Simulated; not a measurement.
One start relaxed at several levels (unnamed code in def2-TZVP with def2 ECPs; correlated levels with the program's default frozen cores; the program runs unrestricted): ZrC, multiplicity 3.

```xyz
2

Zr    -0.0118     0.0146    -1.2759
C      0.0118    -0.0146     1.2759
```
Charge 0, spin multiplicity 3.

MP2 started from a stationary point reached with r2SCANh/def2-TZVP with def2 ECPs. Bonds are judged by distance (1.2 times the sum of covalent radii, 1.32 for bridging hydrogen, 1.5 where pieces are held stiffly; atoms across a flat four-ring of two O, N, S or halogen bridges, and doubly bridged s-block atoms, are not joined).

The multiplicity alone is fixed; the levels may sit in different spatial states. CCSD(T) was run as well and is left out as doubtful (T1 = 0.068).

```tsv
level	first stationary point	lowering from it (kcal/mol)	final structure	point group	C–Zr bonds (Å)	lowest mode (cm⁻¹)	rough cost (core-s, shared machine)
r2SCANh	minimum	0.0	same bonds	C∞v	1.787	965	400
CAM-B3LYP	minimum	0.0	same bonds	C∞v	1.782	973	100
MP2	minimum	0.0	same bonds	C∞v	1.734	3445	100 (from a pre-relaxed start)
```

Spin–orbit coupling is left out, which matters for heavy atoms.
r2SCANh, CAM-B3LYP: No other multiplicity that converged ends lower.
r2SCANh, CAM-B3LYP: At the end point <S²> = 2.01.
MP2: At this level the state lies 4.48 kcal/mol above the end found at multiplicity 1.
MP2: At the end point <S²> of the reference = 2.04.
MP2: 3445 cm⁻¹ is far too high for a Zr–C stretch and is an artefact, not a physical frequency. The MP2 surface is abnormally steep here (the energy falls by 11.2 kcal/mol between 1.787 and 1.734 Å), so the MP2 bond length and the gap to multiplicity 1 are doubtful too.
